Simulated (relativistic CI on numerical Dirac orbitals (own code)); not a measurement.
**Line list: Electric-dipole lines, Rn XXX**

Method of calculation: Dirac-Coulomb-Breit CI, orbitals from a KLI potential per configuration, model QED (radiative potential, 1s self-energy scaled to tabulated hydrogen-like ionisation energies), unscaled Slater integrals (own radial code, finite nucleus).

Configuration list (outside the closed core [Ar] 3d10): 4s²4p⁶4d¹⁰4f¹¹, 4s²4p⁶4d¹⁰4f¹⁰5s, 4s²4p⁶4d⁹4f¹², 4s²4p⁶4d¹⁰4f⁹5s², 4s²4p⁶4d¹⁰4f¹⁰5p, 4s²4p⁶4d¹⁰4f⁹5s5p, 4s²4p⁶4d⁸4f¹³, 4s²4p⁶4d¹⁰4f⁹5p², 4s²4p⁶4d¹⁰4f¹⁰5d, 4s²4p⁵4d¹⁰4f¹², 4s²4p⁶4d⁹4f¹⁰5s², 4s²4p⁶4d⁹4f¹¹5s, 4s²4p⁶4d¹⁰4f¹⁰6s, 4s4p⁶4d¹⁰4f¹², 4s²4p⁴4d¹⁰4f¹³, 4s²4p⁵4d⁹4f¹³, 4p⁶4d¹⁰4f¹³, 4s4p⁶4d⁹4f¹³, 4s4p⁶4d¹⁰4f¹¹5s, 4s4p⁵4d¹⁰4f¹³. Levels of other configurations are missing.

```
λ vac (Å)                          Lower                           Upper   A (s⁻¹)  E lower (cm⁻¹)  E upper (cm⁻¹)
   207.27   4s²4p⁶4d¹⁰4f¹⁰5s ⁶I17/2 [42]  4s²4p⁶4d¹⁰4f¹⁰5p ⁴K°17/2 [250]  1.29e+10         1033187         1515657
   209.52   4s²4p⁶4d¹⁰4f¹⁰5s ⁴G11/2 [44]  4s²4p⁶4d¹⁰4f¹⁰5p ⁴G°11/2 [252]  1.26e+10         1080108         1557398
   209.69   4s²4p⁶4d¹⁰4f¹⁰5s ⁴K17/2 [54]  4s²4p⁶4d¹⁰4f¹⁰5p ⁴K°17/2 [266]  1.15e+10         1120130         1597019
   209.70   4s²4p⁶4d¹⁰4f¹⁰5s ⁴M21/2 [78]  4s²4p⁶4d¹⁰4f¹⁰5p ²N°21/2 [290]  1.07e+10         1162407         1639276
   209.77   4s²4p⁶4d¹⁰4f¹⁰5s ⁴L19/2 [67]  4s²4p⁶4d¹⁰4f¹⁰5p ²M°19/2 [279]  1.09e+10         1144409         1621131
   209.94   4s²4p⁶4d¹⁰4f¹⁰5s ⁶I15/2 [45]  4s²4p⁶4d¹⁰4f¹⁰5p ⁴K°15/2 [257]  1.15e+10         1090574         1566904
   210.58   4s²4p⁶4d¹⁰4f¹⁰5s ⁶I13/2 [46]  4s²4p⁶4d¹⁰4f¹⁰5p ⁴G°11/2 [256]  1.42e+10         1090606         1565491
   210.80   4s²4p⁶4d¹⁰4f¹⁰5s ⁴M21/2 [78]  4s²4p⁶4d¹⁰4f¹⁰5p ⁴L°19/2 [287]  2.09e+10         1162407         1636782
   210.89  4s²4p⁶4d¹⁰4f¹⁰5s ²N21/2 [157]  4s²4p⁶4d¹⁰4f¹⁰5p ²M°19/2 [368]  2.20e+10         1263873         1738057
   211.15   4s²4p⁶4d¹⁰4f¹⁰5s ⁴L19/2 [67]  4s²4p⁶4d¹⁰4f¹⁰5p ⁴K°17/2 [277]  2.02e+10         1144409         1618006
   211.18  4s²4p⁶4d¹⁰4f¹⁰5s ⁴M19/2 [122]  4s²4p⁶4d¹⁰4f¹⁰5p ⁴L°17/2 [334]  1.99e+10         1219503         1693025
   211.69   4s²4p⁶4d¹⁰4f¹⁰5s ⁶I17/2 [42]  4s²4p⁶4d¹⁰4f¹⁰5p ⁶H°15/2 [247]  2.09e+10         1033187         1505564
   211.77   4s²4p⁶4d¹⁰4f¹⁰5s ⁴K17/2 [54]  4s²4p⁶4d¹⁰4f¹⁰5p ⁴I°15/2 [263]  1.97e+10         1120130         1592334
   212.09    4s²4p⁶4d¹⁰4f¹⁰5s ⁶F9/2 [52]   4s²4p⁶4d¹⁰4f¹⁰5p ⁴D°7/2 [259]  2.15e+10         1110380         1581872
   212.32   4s²4p⁶4d¹⁰4f¹⁰5s ²L17/2 [93]  4s²4p⁶4d¹⁰4f¹⁰5p ²K°15/2 [301]  1.78e+10         1190460         1661437
   212.41   4s²4p⁶4d¹⁰4f¹⁰5s ⁴I15/2 [75]  4s²4p⁶4d¹⁰4f¹⁰5p ⁴I°13/2 [283]  1.87e+10         1156649         1627443
   212.51   4s²4p⁶4d¹⁰4f¹⁰5s ⁴G11/2 [44]   4s²4p⁶4d¹⁰4f¹⁰5p ⁴F°9/2 [251]  2.13e+10         1080108         1550666
   212.67   4s²4p⁶4d¹⁰4f¹⁰5s ⁴K13/2 [76]  4s²4p⁶4d¹⁰4f¹⁰5p ⁴L°15/2 [285]  1.81e+10         1158298         1628512
   212.74   4s²4p⁶4d¹⁰4f¹⁰5s ⁶I15/2 [45]  4s²4p⁶4d¹⁰4f¹⁰5p ⁶H°13/2 [253]  1.84e+10         1090574         1560625
   212.85   4s²4p⁶4d¹⁰4f¹⁰5s ²L15/2 [94]  4s²4p⁶4d¹⁰4f¹⁰5p ²M°17/2 [302]  1.85e+10         1191852         1661660
   212.91   4s²4p⁶4d¹⁰4f¹⁰5s ⁶I11/2 [50]  4s²4p⁶4d¹⁰4f¹⁰5p ⁴H°13/2 [258]  1.58e+10         1103187         1572867
   212.98  4s²4p⁶4d¹⁰4f¹⁰5s ²N19/2 [158]  4s²4p⁶4d¹⁰4f¹⁰5p ²O°21/2 [365]  2.18e+10         1265580         1735100
   213.22  4s²4p⁶4d¹⁰4f¹⁰5s ⁴M17/2 [125]  4s²4p⁶4d¹⁰4f¹⁰5p ⁴N°19/2 [332]  1.98e+10         1221901         1690895
   213.83   4s²4p⁶4d¹⁰4f¹⁰5s ⁴I15/2 [58]  4s²4p⁶4d¹⁰4f¹⁰5p ⁴K°17/2 [266]  1.78e+10         1129354         1597019
   213.89   4s²4p⁶4d¹⁰4f¹⁰5s ⁶F11/2 [57]   4s²4p⁶4d¹⁰4f¹⁰5p ⁶D°9/2 [265]  1.69e+10         1128745         1596272
   214.34   4s²4p⁶4d¹⁰4f¹⁰5s ²L17/2 [72]  4s²4p⁶4d¹⁰4f¹⁰5p ²M°19/2 [279]  1.84e+10         1154583         1621131
   214.44   4s²4p⁶4d¹⁰4f¹⁰5s ²M19/2 [84]  4s²4p⁶4d¹⁰4f¹⁰5p ²N°21/2 [290]  2.00e+10         1172955         1639276
   214.55    4s²4p⁶4d¹⁰4f¹⁰5s ²G9/2 [47]  4s²4p⁶4d¹⁰4f¹⁰5p ⁴G°11/2 [252]  1.70e+10         1091311         1557398
   215.39   4s²4p⁶4d¹⁰4f¹⁰5s ⁴I15/2 [43]  4s²4p⁶4d¹⁰4f¹⁰5p ⁴K°17/2 [250]  1.73e+10         1051388         1515657
   216.32   4s²4p⁶4d¹⁰4f¹⁰5s ⁴I13/2 [51]  4s²4p⁶4d¹⁰4f¹⁰5p ⁴K°15/2 [257]  9.98e+09         1104632         1566904
```

Terms are leading LS components. Brackets give the number of a level in order of energy, since labels repeat. The list gives strong lines, with weight on those to low levels, without lines whose two gauges differ by over a factor of 2.5, among the lowest 400 of 9793 levels, so that lines to higher ones, which can be the strongest, are missing. Levels whose partners in the same complex of configurations lie outside the list can be far off, and so can their lines. Rates are taken at the computed energies, electric ones in the length gauge.

At this charge energies of transitions that change n are usually good to better than 1 %, and those within a shell (Δn = 0) to a few per cent. Terms inside the open d or f shell come out 10 to 20 % too wide with unscaled integrals.

LS names give the leading component of a level, which can be under half, so a name can repeat, a term be missing and a line seem to break the LS rules.

The run behind this took 13 s (wall time) on one thread (processor not recorded).
